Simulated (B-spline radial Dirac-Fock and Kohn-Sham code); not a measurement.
## Ionisation of each subshell: Es⁺

System: the Es⁺ ion, configuration [Rn] 5f11 7p1 (not the ground configuration); nuclear rms radius 5.8505 fm (A = 252).

Method: relaxed Dirac-Fock hole states (ΔSCF) with Breit and QED corrections and a finite nucleus. Computed with a radial B-spline solver. No correlation. Energies are counted from the vacuum level. Subshells whose hole state is unreliable or did not converge are left out.

All terms are in eV, carry their sign (relaxation lowers the binding energy) and add up to the binding energy; ⟨r⟩ is the mean radius of the orbital in the initial state.

| subshell | −ε (Koopmans) | relaxation | Gaunt | retardation | self-energy | vacuum polarisation | binding energy | ⟨r⟩ (bohr) |
| --- | --- | --- | --- | --- | --- | --- | --- | --- |
| K (1s) | 139476.5 | -114.68 | -689.42 | 67.18 | -463.38 | 129.66 | 138405.9 | 0.012 |
| L1 (2s) | 27013.6 | -69.80 | -87.40 | 7.01 | -79.91 | 21.86 | 26805.4 | 0.050 |
| L2 (2p1/2) | 26093.9 | -76.20 | -146.27 | 12.98 | -10.19 | 3.38 | 25877.6 | 0.040 |
| L3 (2p3/2) | 20539.3 | -68.50 | -88.70 | 22.06 | -7.48 | -0.61 | 20396.0 | 0.052 |
| M1 (3s) | 7073.2 | -41.36 | -17.95 | 1.50 | -18.80 | 5.19 | 7001.8 | 0.131 |
| M2 (3p1/2) | 6652.7 | -43.18 | -29.70 | 2.10 | -2.93 | 0.90 | 6579.9 | 0.123 |
| M3 (3p3/2) | 5336.6 | -38.89 | -17.48 | 4.59 | -2.07 | -0.19 | 5282.5 | 0.143 |
| M4 (3d3/2) | 4686.2 | -42.92 | -13.21 | 1.34 | 1.08 | -0.22 | 4632.3 | 0.123 |
| M5 (3d5/2) | 4433.1 | -41.57 | -9.34 | 1.46 | 0.46 | -0.20 | 4383.9 | 0.129 |
| N1 (4s) | 1930.9 | -21.34 | -4.34 | 0.37 | -5.16 | 1.43 | 1901.8 | 0.284 |
| N2 (4p1/2) | 1735.5 | -21.60 | -7.25 | 0.48 | -0.72 | 0.24 | 1706.7 | 0.281 |
| N3 (4p3/2) | 1375.8 | -19.32 | -3.84 | 1.14 | -0.50 | -0.06 | 1353.2 | 0.318 |
| N4 (4d3/2) | 1068.0 | -19.77 | -2.33 | 0.20 | 0.32 | -0.07 | 1046.4 | 0.312 |
| N5 (4d5/2) | 1003.4 | -19.13 | -1.38 | 0.24 | 0.16 | -0.06 | 983.3 | 0.323 |
| O1 (5s) | 464.1 | -10.09 | -1.03 | 0.08 | -1.36 | 0.38 | 452.1 | 0.583 |
| O2 (5p1/2) | 382.1 | -9.73 | -1.67 | 0.10 | -0.16 | 0.06 | 370.7 | 0.602 |
| O3 (5p3/2) | 290.7 | -8.29 | -0.79 | 0.26 | -0.10 | -0.02 | 281.7 | 0.679 |
| O4 (5d3/2) | 168.2 | -7.31 | -0.32 | 0.02 | 0.09 | -0.02 | 160.6 | 0.747 |
| O5 (5d5/2) | 154.2 | -6.86 | -0.12 | 0.03 | 0.05 | -0.02 | 147.2 | 0.775 |
| O6,7 (5f) | 19.94 | -3.98 | 0.13 | -0.03 | 0.04 | -0.01 | 16.10 | 1.147 |
| P1 (6s) | 77.66 | -2.52 | -0.19 | 0.01 | -0.28 | 0.08 | 74.76 | 1.302 |
| P2 (6p1/2) | 51.09 | -2.19 | -0.26 | 0.01 | -0.03 | 0.01 | 48.64 | 1.435 |
| P3 (6p3/2) | 35.71 | -1.51 | -0.09 | 0.04 | -0.01 | 0.00 | 34.12 | 1.700 |
| Q2,3 (7p) | 7.67 | 0.00 | -0.01 | 0.00 | 0.00 | 0.00 | 7.65 | 5.309 |

For the deepest level, K (1s), the Breit terms make up -0.450 % of the binding energy, QED -0.241 % and orbital relaxation -0.083 %.

Spin-orbit splittings: 2p 5481.6 eV, 3p 1297.4 eV, 3d 248.4 eV, 4p 353.5 eV, 4d 63.13 eV, 5p 88.94 eV, 5d 13.39 eV.
